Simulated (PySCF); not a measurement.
Isomers of C2H7NSSi2, mass 132.984 u with the commonest isotopes. Level of theory: PBE0/def2-SVPD in PySCF (dipole) on a GFN2-xTB geometry, gas phase. One conformer each, none proved a minimum here; rigid rotors.

**Question.** Order these by rotational constant A, smallest first.
A. `[CH:1]#[C:2][Si@@H:3]([SH:4])[NH:5][SiH3:6]` with C2–Si3–S4–H 177°, C2–Si3–N5–Si6 71°
B. `[N:1]#[C:2][SiH2:3][CH2:4][S:5][SiH3:6]` with C2–Si3–C4–S5 180°, Si3–C4–S5–Si6 180°
C. `[CH3:1][S:2][SiH2:3][SiH2:4][C:5]#[N:6]` with C1–S2–Si3–Si4 180°, S2–Si3–Si4–C5 -179°
D. `[N:1]#[C:2][SiH2:3][S:4][CH2:5][SiH3:6]` with C2–Si3–S4–C5 -83°, Si3–S4–C5–Si6 76°
E. `[CH3:1][SiH2:2][Si@H:3]([SH:4])[C:5]#[N:6]` with C1–Si2–Si3–S4 60°, Si2–Si3–S4–H -165°
F. `[CH:1]#[C:2][SiH2:3][S:4][SiH2:5][NH2:6]` with C2–Si3–S4–Si5 -60°, Si3–S4–Si5–N6 -176°, S4–Si5–N6–H -172° and -28°

**Answer.** E (1858 MHz), D (2139 MHz), A (2220 MHz), F (3164 MHz), B (5543 MHz), C (6129 MHz).

**Question.** Order these by rotational constant C, smallest first.
A. `[N:1]#[C:2][SiH2:3][CH2:4][S:5][SiH3:6]` with C2–Si3–C4–S5 180°, Si3–C4–S5–Si6 180°
B. `[CH3:1][SiH2:2][Si@H:3]([SH:4])[C:5]#[N:6]` with C1–Si2–Si3–S4 60°, Si2–Si3–S4–H -165°
C. `[CH3:1][S:2][SiH2:3][SiH2:4][C:5]#[N:6]` with C1–S2–Si3–Si4 180°, S2–Si3–Si4–C5 -179°
D. `[CH:1]#[C:2][SiH2:3][S:4][SiH2:5][NH2:6]` with C2–Si3–S4–Si5 -60°, Si3–S4–Si5–N6 -176°, S4–Si5–N6–H -172° and -28°
E. `[N:1]#[C:2][SiH2:3][S:4][CH2:5][SiH3:6]` with C2–Si3–S4–C5 -83°, Si3–S4–C5–Si6 76°
F. `[CH:1]#[C:2][Si@@H:3]([SH:4])[NH:5][SiH3:6]` with C2–Si3–S4–H 177°, C2–Si3–N5–Si6 71°

**Answer.** A (606.6 MHz), C (652.3 MHz), F (816.2 MHz), D (854.6 MHz), E (919.8 MHz), B (969.9 MHz).

**Question.** Order these by radius of gyration √(Σ m r²/M), largest first.
A. `[N:1]#[C:2][SiH2:3][S:4][CH2:5][SiH3:6]` with C2–Si3–S4–C5 -83°, Si3–S4–C5–Si6 76°
B. `[CH3:1][S:2][SiH2:3][SiH2:4][C:5]#[N:6]` with C1–S2–Si3–Si4 180°, S2–Si3–Si4–C5 -179°
C. `[CH:1]#[C:2][SiH2:3][S:4][SiH2:5][NH2:6]` with C2–Si3–S4–Si5 -60°, Si3–S4–Si5–N6 -176°, S4–Si5–N6–H -172° and -28°
D. `[N:1]#[C:2][SiH2:3][CH2:4][S:5][SiH3:6]` with C2–Si3–C4–S5 180°, Si3–C4–S5–Si6 180°
E. `[CH:1]#[C:2][Si@@H:3]([SH:4])[NH:5][SiH3:6]` with C2–Si3–S4–H 177°, C2–Si3–N5–Si6 71°

**Answer.** D (2.514 Å), B (2.425 Å), E (2.190 Å), C (2.157 Å), A (2.086 Å).

```
              SMILES  point group  Ia (u·Å²)  Ib (u·Å²)  Ic (u·Å²)      κ  μa (D)  μb (D)  μc (D)
   CS[SiH2][SiH2]C#N            –      82.45     706.85     774.75  -0.98    3.69    0.47    0.04
C#C[Si@@H](S)N[SiH3]           C1     227.62     428.56     619.19  -0.48    1.25    0.20    0.43
   N#C[SiH2]CS[SiH3]           Cs      91.17     757.02     833.16  -0.98    3.22    0.53    0.00
   C#C[SiH2]S[SiH2]N           C1     159.75     486.83     591.34  -0.84    0.36    1.76    0.14
   N#C[SiH2]SC[SiH3]           C1     236.25     372.00     549.43  -0.28    1.97    2.36    1.98
 C[SiH2][Si@H](S)C#N           C1     272.07     386.24     521.05  -0.24    2.53    1.81    1.06
```

Cost: 6 timed runs behind this (TDDFT PBE0/def2-SVPD; inputs of 13 atoms) took 78 to 96 s of wall time each (median 88 s), on one thread of Intel Xeon at 2.5 GHz. The hosts were shared, so the times are rough.
